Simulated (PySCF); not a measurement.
PySCF input file for Si(OMe)(SiH3) (CH6OSi2), SMILES CO[Si][SiH3] (connectivity only; charge and spin as stated), neutral, multiplicity 1, PBE/def2-TZVP. The structure is a stationary point at B3LYP-D3(BJ)/def2-SVP. The structure was generated by enumeration; whether it is a known compound was not checked. The values are those of a single conformer.

```python
import numpy as np
from pyscf import gto, scf, dft, lo
from pyscf.data import radii
from pyscf.prop.polarizability import rks as pol

mol = gto.M(
    atom='''
    Si    0.97896793   -0.12922302    0.00000000
    O    -0.40700625   -1.07908475    0.00000000
    C    -0.43105498   -2.49374196    0.00000000
    H    -0.96989158   -2.85046963   -0.89275289
    H    -0.96989159   -2.85046963    0.89275287
    H     0.58682424   -2.92680490    0.00000000
    Si   -0.32904876    1.92329957    0.00000000
    H     0.51657301    3.15906728    0.00000000
    H    -1.21005124    1.97336750   -1.21079951
    H    -1.21005126    1.97336749    1.21079950
    ''',
    basis='def2-TZVP',
    charge=0,
    spin=0,
    symmetry=True,
    max_memory=1600,
    verbose=4,
)
mf = dft.RKS(mol, xc='pbe').density_fit(auxbasis='def2-universal-jkfit')
mf.grids.level = 3
mf.conv_tol = 1e-10
mf.max_cycle = 100
mf.kernel()
mf.analyze()

# [left out here: the lines that compute and print the populations, bond orders and multipoles]
```

It prints:

```
[...]
MO #90 (A' #61), energy= 1.14019494379687 occ= 0
MO #91 (A' #62), energy= 1.16208193444143 occ= 0
MO #92 (A" #30), energy= 1.19608835214315 occ= 0
MO #93 (A' #63), energy= 1.26791824354143 occ= 0
MO #94 (A' #64), energy= 1.27845593649091 occ= 0
MO #95 (A" #31), energy= 1.32091430767594 occ= 0
MO #96 (A' #65), energy= 1.34314554577667 occ= 0
MO #97 (A' #66), energy= 1.4063886662504 occ= 0
MO #98 (A" #32), energy= 1.43309830286596 occ= 0
MO #99 (A" #33), energy= 1.47423301393569 occ= 0
MO #100 (A' #67), energy= 1.47655775876219 occ= 0
MO #101 (A' #68), energy= 1.49463301327695 occ= 0
MO #102 (A" #34), energy= 1.50379766385603 occ= 0
MO #103 (A' #69), energy= 1.50480136566521 occ= 0
MO #104 (A' #70), energy= 1.54418420760283 occ= 0
MO #105 (A" #35), energy= 1.56073595671803 occ= 0
MO #106 (A' #71), energy= 1.65753432729483 occ= 0
MO #107 (A' #72), energy= 1.74809816537044 occ= 0
MO #108 (A" #36), energy= 1.78634053918192 occ= 0
MO #109 (A' #73), energy= 1.79056428171156 occ= 0
MO #110 (A" #37), energy= 1.81253134167365 occ= 0
MO #111 (A' #74), energy= 1.82648020129534 occ= 0
MO #112 (A' #75), energy= 1.8286952826896 occ= 0
MO #113 (A' #76), energy= 1.88617436325118 occ= 0
MO #114 (A" #38), energy= 1.91127688759045 occ= 0
MO #115 (A' #77), energy= 1.91265495761368 occ= 0
MO #116 (A" #39), energy= 1.93254758263611 occ= 0
MO #117 (A" #40), energy= 1.94592067446921 occ= 0
MO #118 (A' #78), energy= 1.94738435971718 occ= 0
MO #119 (A' #79), energy= 2.06823843740307 occ= 0
MO #120 (A' #80), energy= 2.13350428988009 occ= 0
MO #121 (A" #41), energy= 2.20386277694146 occ= 0
MO #122 (A' #81), energy= 2.21683665763978 occ= 0
MO #123 (A' #82), energy= 2.22855373270901 occ= 0
MO #124 (A' #83), energy= 2.27258064384012 occ= 0
MO #125 (A" #42), energy= 2.27282484304932 occ= 0
MO #126 (A' #84), energy= 2.30889221974161 occ= 0
MO #127 (A" #43), energy= 2.3783822703087 occ= 0
MO #128 (A' #85), energy= 2.41329726227654 occ= 0
MO #129 (A" #44), energy= 2.44122695197961 occ= 0
MO #130 (A' #86), energy= 2.52250308256289 occ= 0
MO #131 (A' #87), energy= 2.55191383902414 occ= 0
MO #132 (A' #88), energy= 2.67537237719228 occ= 0
MO #133 (A" #45), energy= 2.70341336699868 occ= 0
MO #134 (A" #46), energy= 2.74693385004904 occ= 0
MO #135 (A' #89), energy= 2.7593837134275 occ= 0
MO #136 (A' #90), energy= 2.8275152962614 occ= 0
MO #137 (A" #47), energy= 2.94647319067984 occ= 0
MO #138 (A' #91), energy= 3.05500195938507 occ= 0
MO #139 (A' #92), energy= 3.08163669463317 occ= 0
MO #140 (A" #48), energy= 3.20315184403597 occ= 0
MO #141 (A' #93), energy= 3.22244071492142 occ= 0
MO #142 (A" #49), energy= 3.26285847838466 occ= 0
MO #143 (A' #94), energy= 3.35617551688718 occ= 0
MO #144 (A' #95), energy= 3.42074702730198 occ= 0
MO #145 (A" #50), energy= 3.44883596865869 occ= 0
MO #146 (A' #96), energy= 3.46688208142447 occ= 0
MO #147 (A' #97), energy= 4.04689706123356 occ= 0
MO #148 (A" #51), energy= 4.06077752812156 occ= 0
MO #149 (A' #98), energy= 4.21559396004199 occ= 0
MO #150 (A' #99), energy= 4.39015630358867 occ= 0
MO #151 (A" #52), energy= 5.02580823552251 occ= 0
MO #152 (A' #100), energy= 5.03668303821172 occ= 0
MO #153 (A' #101), energy= 5.18720808782675 occ= 0
MO #154 (A" #53), energy= 5.2177291862131 occ= 0
MO #155 (A" #54), energy= 5.59471256655316 occ= 0
MO #156 (A' #102), energy= 5.64374855662614 occ= 0
MO #157 (A' #103), energy= 5.81461972440098 occ= 0
MO #158 (A" #55), energy= 5.91201867927579 occ= 0
MO #159 (A" #56), energy= 6.03856811503194 occ= 0
MO #160 (A' #104), energy= 6.04552271523571 occ= 0
MO #161 (A' #105), energy= 6.10770821551746 occ= 0
MO #162 (A' #106), energy= 6.23588339785925 occ= 0
MO #163 (A" #57), energy= 6.32676253987483 occ= 0
MO #164 (A' #107), energy= 6.33368893015261 occ= 0
MO #165 (A' #108), energy= 6.4715570023501 occ= 0
MO #166 (A" #58), energy= 6.6153628927608 occ= 0
MO #167 (A' #109), energy= 6.8418935511941 occ= 0
MO #168 (A' #110), energy= 6.94848739247081 occ= 0
MO #169 (A' #111), energy= 10.2530349817563 occ= 0
MO #170 (A' #112), energy= 10.3784303122297 occ= 0
MO #171 (A' #113), energy= 22.0028457779729 occ= 0
MO #172 (A' #114), energy= 43.3403007599212 occ= 0
 ** Mulliken pop on meta-lowdin orthogonal AOs  **
 ** Mulliken pop  **
pop of  0 Si 1s           1.99998
pop of  0 Si 2s           1.99958
pop of  0 Si 3s           1.69372
pop of  0 Si 4s           0.01244
pop of  0 Si 5s           0.00046
pop of  0 Si 2px          1.99981
pop of  0 Si 2py          1.99979
pop of  0 Si 2pz          1.99974
pop of  0 Si 3px          0.91098
pop of  0 Si 3py          0.70607
pop of  0 Si 3pz          0.27211
pop of  0 Si 4px          0.00268
pop of  0 Si 4py          0.00637
pop of  0 Si 4pz          0.00156
pop of  0 Si 5px          0.00109
pop of  0 Si 5py          0.00066
pop of  0 Si 5pz          0.00012
pop of  0 Si 6px          0.00018
pop of  0 Si 6py          0.00009
pop of  0 Si 6pz          0.00002
pop of  0 Si 3dxy         0.01049
pop of  0 Si 3dyz         0.00291
pop of  0 Si 3dz^2        0.00882
pop of  0 Si 3dxz         0.00898
pop of  0 Si 3dx2-y2      0.00802
pop of  0 Si 4dxy         0.00159
pop of  0 Si 4dyz         0.00040
pop of  0 Si 4dz^2        0.00014
pop of  0 Si 4dxz         0.00031
pop of  0 Si 4dx2-y2      0.00103
pop of  0 Si 4f-3         0.00016
pop of  0 Si 4f-2         0.00017
pop of  0 Si 4f-1         0.00010
pop of  0 Si 4f+0         0.00026
pop of  0 Si 4f+1         0.00024
pop of  0 Si 4f+2         0.00002
pop of  0 Si 4f+3         0.00076
pop of  1 O 1s            1.99993
pop of  1 O 2s            1.63574
pop of  1 O 3s            0.00381
pop of  1 O 4s            0.00091
pop of  1 O 5s            0.00009
pop of  1 O 2px           1.76288
pop of  1 O 2py           1.37202
pop of  1 O 2pz           1.70258
pop of  1 O 3px           0.00502
pop of  1 O 3py           0.00279
pop of  1 O 3pz           0.00315
pop of  1 O 4px           0.00108
pop of  1 O 4py           0.00018
pop of  1 O 4pz           0.00023
pop of  1 O 3dxy          0.00203
pop of  1 O 3dyz          0.00021
pop of  1 O 3dz^2         0.00188
pop of  1 O 3dxz          0.00186
pop of  1 O 3dx2-y2       0.00292
pop of  1 O 4dxy          0.00028
pop of  1 O 4dyz          0.00002
pop of  1 O 4dz^2         0.00030
pop of  1 O 4dxz          0.00024
pop of  1 O 4dx2-y2       0.00020
pop of  1 O 4f-3          0.00036
pop of  1 O 4f-2          0.00006
pop of  1 O 4f-1          0.00018
pop of  1 O 4f+0          0.00013
pop of  1 O 4f+1          0.00011
pop of  1 O 4f+2          0.00002
pop of  1 O 4f+3          0.00013
pop of  2 C 1s            1.99985
pop of  2 C 2s            1.02521
pop of  2 C 3s            0.00359
pop of  2 C 4s            0.00173
pop of  2 C 5s            0.00014
pop of  2 C 2px           1.14865
pop of  2 C 2py           0.77999
pop of  2 C 2pz           1.15106
pop of  2 C 3px           0.00322
pop of  2 C 3py           0.00726
pop of  2 C 3pz           0.00281
pop of  2 C 4px           0.00037
pop of  2 C 4py           0.00082
pop of  2 C 4pz           0.00014
pop of  2 C 3dxy          0.00236
pop of  2 C 3dyz          0.00238
pop of  2 C 3dz^2         0.00150
pop of  2 C 3dxz          0.00090
pop of  2 C 3dx2-y2       0.00190
pop of  2 C 4dxy          0.00017
pop of  2 C 4dyz          0.00001
pop of  2 C 4dz^2         0.00017
pop of  2 C 4dxz          0.00010
pop of  2 C 4dx2-y2       0.00010
pop of  2 C 4f-3          0.00070
pop of  2 C 4f-2          0.00009
pop of  2 C 4f-1          0.00037
pop of  2 C 4f+0          0.00001
pop of  2 C 4f+1          0.00100
pop of  2 C 4f+2          0.00000
pop of  2 C 4f+3          0.00005
pop of  3 H 1s            0.86607
pop of  3 H 2s            0.00490
pop of  3 H 3s            0.00274
pop of  3 H 2px           0.00025
pop of  3 H 2py           0.00018
pop of  3 H 2pz           0.00050
pop of  4 H 1s            0.86607
pop of  4 H 2s            0.00490
pop of  4 H 3s            0.00274
pop of  4 H 2px           0.00025
pop of  4 H 2py           0.00018
pop of  4 H 2pz           0.00050
pop of  5 H 1s            0.88665
pop of  5 H 2s            0.00485
pop of  5 H 3s            0.00271
pop of  5 H 2px           0.00069
pop of  5 H 2py           0.00029
pop of  5 H 2pz           0.00007
pop of  6 Si 1s           1.99998
pop of  6 Si 2s           1.99956
pop of  6 Si 3s           1.16037
pop of  6 Si 4s           0.00347
pop of  6 Si 5s           0.00024
pop of  6 Si 2px          1.99978
pop of  6 Si 2py          1.99978
pop of  6 Si 2pz          1.99978
pop of  6 Si 3px          0.89181
pop of  6 Si 3py          0.90480
pop of  6 Si 3pz          0.87061
pop of  6 Si 4px          0.00650
pop of  6 Si 4py          0.00763
pop of  6 Si 4pz          0.00623
pop of  6 Si 5px          0.00038
pop of  6 Si 5py          0.00025
pop of  6 Si 5pz          0.00032
pop of  6 Si 6px          0.00006
pop of  6 Si 6py          0.00005
pop of  6 Si 6pz          0.00007
pop of  6 Si 3dxy         0.00778
pop of  6 Si 3dyz         0.00064
pop of  6 Si 3dz^2        0.00498
pop of  6 Si 3dxz         0.00536
pop of  6 Si 3dx2-y2      0.00134
pop of  6 Si 4dxy         0.00101
pop of  6 Si 4dyz         0.00011
pop of  6 Si 4dz^2        0.00087
pop of  6 Si 4dxz         0.00220
pop of  6 Si 4dx2-y2      0.00104
pop of  6 Si 4f-3         0.00016
pop of  6 Si 4f-2         0.00004
pop of  6 Si 4f-1         0.00006
pop of  6 Si 4f+0         0.00002
pop of  6 Si 4f+1         0.00106
pop of  6 Si 4f+2         0.00007
pop of  6 Si 4f+3         0.00106
pop of  7 H 1s            1.06417
pop of  7 H 2s            0.00325
pop of  7 H 3s            0.00057
pop of  7 H 2px           0.00090
pop of  7 H 2py           0.00207
pop of  7 H 2pz           0.00000
pop of  8 H 1s            1.05069
pop of  8 H 2s            0.00366
pop of  8 H 3s            0.00042
pop of  8 H 2px           0.00101
pop of  8 H 2py           0.00005
pop of  8 H 2pz           0.00176
pop of  9 H 1s            1.05069
pop of  9 H 2s            0.00366
pop of  9 H 3s            0.00042
pop of  9 H 2px           0.00101
pop of  9 H 2py           0.00005
pop of  9 H 2pz           0.00176
 [note: PySCF takes these on meta-Lowdin orbitals]
 ** Mulliken atomic charges  **
charge of    0Si =      0.34816
charge of    1O =     -0.50135
charge of    2C =     -0.13668
charge of    3H =      0.12536
charge of    4H =      0.12536
charge of    5H =      0.10475
charge of    6Si =      0.12054
charge of    7H =     -0.07097
charge of    8H =     -0.05759
charge of    9H =     -0.05759
Dipole moment(X, Y, Z, Debye): -0.01217, -1.90736, -0.00000
Mulliken charges [ 0.1439 -0.234  -0.203   0.1289  0.1289  0.1089 -0.0063 -0.0297 -0.0188
 -0.0188] spin [0. 0. 0. 0. 0. 0. 0. 0. 0. 0.]
lowdin charges [ 0.0627  0.0653 -0.3882  0.1123  0.1123  0.0998  0.0391 -0.0397 -0.0318
 -0.0318] spin [0. 0. 0. 0. 0. 0. 0. 0. 0. 0.]
meta_lowdin charges [ 0.3482 -0.5013 -0.1367  0.1254  0.1254  0.1048  0.1205 -0.071  -0.0576
 -0.0576] spin [0. 0. 0. 0. 0. 0. 0. 0. 0. 0.]
IAO charges [ 0.378  -0.5331 -0.2196  0.1549  0.1549  0.1309  0.2007 -0.0996 -0.0836
 -0.0836] spin [0. 0. 0. 0. 0. 0. 0. 0. 0. 0.]
bond order Si1-O2: Mayer 1.241, Wiberg (Lowdin) 1.748
bond order Si1-C3: Mayer 0.046, Wiberg (Lowdin) 0.268
bond order O2-C3: Mayer 0.972, Wiberg (Lowdin) 1.515
bond order C3-H4: Mayer 0.960, Wiberg (Lowdin) 0.936
bond order C3-H5: Mayer 0.960, Wiberg (Lowdin) 0.936
bond order C3-H6: Mayer 0.953, Wiberg (Lowdin) 0.928
bond order Si1-Si7: Mayer 0.975, Wiberg (Lowdin) 1.246
bond order O2-Si7: Mayer 0.017, Wiberg (Lowdin) 0.122
bond order Si7-H8: Mayer 0.933, Wiberg (Lowdin) 0.971
bond order Si7-H9: Mayer 0.931, Wiberg (Lowdin) 0.961
bond order Si7-H10: Mayer 0.931, Wiberg (Lowdin) 0.961
dipole / D [-0.0122 -1.9074 -0.    ] traceless quadrupole (Buckingham) / D A [[-4.8616  3.7252  0.    ]
 [ 3.7252  2.7522  0.    ]
 [ 0.      0.      2.1094]]
ESP charges [-0.0126 -0.0931 -0.2595  0.1331  0.1331  0.0967  0.2617 -0.0876 -0.0859
 -0.0859]
Isotropic polarizability 84.8019159338
Polarizability anisotropy 43.8326135771
```

The calculation finished and met its thresholds. The polarizabilities are in bohr³. The printed anisotropy is formed from the diagonal elements of the tensor only; it leaves out the xy element (−8.72 bohr³ in this frame), so the full, rotationally invariant anisotropy is larger.

Cost: roughly 40 core-seconds.
